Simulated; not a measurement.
Relaxation of ClF$_{2}$H$_{3}$O$_{3}$Ta (10 atoms, charge 0, multiplicity 2), to a largest force component of 0.03 eV/Å in at most 50 steps.

The calculation used UKS PBE/def2-SVP.

```xyz
10
Properties=species:S:1:pos:R:3:forces:R:3
Ta -0.650 -0.040 0.080 0.28 0.01 -0.01
Cl 3.008 -0.229 0.234 -2.22 -0.05 -0.61
O 0.251 -0.040 1.752 0.02 -0.01 0.00
H 1.202 -0.064 1.978 -0.03 0.01 -0.01
F -0.232 0.024 -1.771 -0.02 -0.01 0.02
F -1.221 1.765 0.122 -0.05 0.02 0.00
O -1.387 -1.790 0.103 -0.11 -0.03 0.01
H -2.223 -2.278 0.175 0.05 0.01 -0.01
O 4.604 -0.179 0.693 2.10 0.06 0.61
H 5.040 -0.845 0.120 -0.03 0.01 0.00
```

**Question.** Where does it end, and by what steps?

**Answer.** It did not converge within its limit. The force dipped under the threshold on the way, but the program's further checks kept it going. After 49 steps the energy has fallen by 2.778 eV; H10 moved furthest, 2.03 Å. Parted: Cl2–O9 (1.66 → 2.41 Å), O3–H4 (0.98 → 1.53 Å). Joined: Ta1–Cl2 (3.67 → 2.72 Å), H4–O9 (3.64 → 1.04 Å).

| step | energy less start (eV) | largest force component (eV/Å) | accepted |
| --- | --- | --- | --- |
| 0 | 0.0000 | 2.219 | yes |
| 2 | -0.2707 | 1.200 | yes |
| 4 | -1.0761 | 1.296 | yes |
| 6 | -1.4190 | 0.442 | yes |
| 8 | -1.5272 | 0.524 | yes |
| 10 | -1.5894 | 0.754 | yes |
| 12 | -1.7162 | 0.233 | yes |
| 14 | -1.8921 | 0.383 | yes |
| 16 | -2.1270 | 1.080 | yes |
| 18 | -2.2522 | 0.703 | yes |
| 20 | -2.3599 | 0.271 | yes |
| 22 | -2.5227 | 1.045 | yes |
| 24 | -2.6401 | 0.989 | yes |
| 26 | -2.6823 | 0.588 | yes |
| 28 | -2.6987 | 0.116 | yes |
| 30 | -2.7001 | 0.103 | yes |
| 32 | -2.7007 | 0.083 | yes |
| 34 | -2.6954 | 0.721 | no |
| 36 | -2.7007 | 0.522 | no |
| 38 | -2.7030 | 0.020 | yes |
| 40 | -2.7042 | 0.288 | yes |
| 42 | -2.7135 | 0.215 | yes |
| 44 | -2.7263 | 0.312 | yes |
| 46 | -2.7529 | 0.357 | yes |
| 48 | -2.7716 | 0.221 | yes |
| 49 | -2.7776 | 0.119 | yes |

```xyz
10
Properties=species:S:1:pos:R:3
Ta -0.228 0.145 0.095
Cl 1.938 -1.146 -0.919
O 0.947 0.437 1.398
H 2.426 0.119 1.190
F 0.069 1.186 -1.467
F -1.748 1.089 0.700
O -0.987 -1.606 0.053
H -0.738 -2.505 0.334
O 3.329 -0.256 0.837
H 3.384 -1.139 1.265
```

Run time: 3.2 min on 4 threads of Arm Neoverse V1 (shared host), peak memory 0.37 GiB.
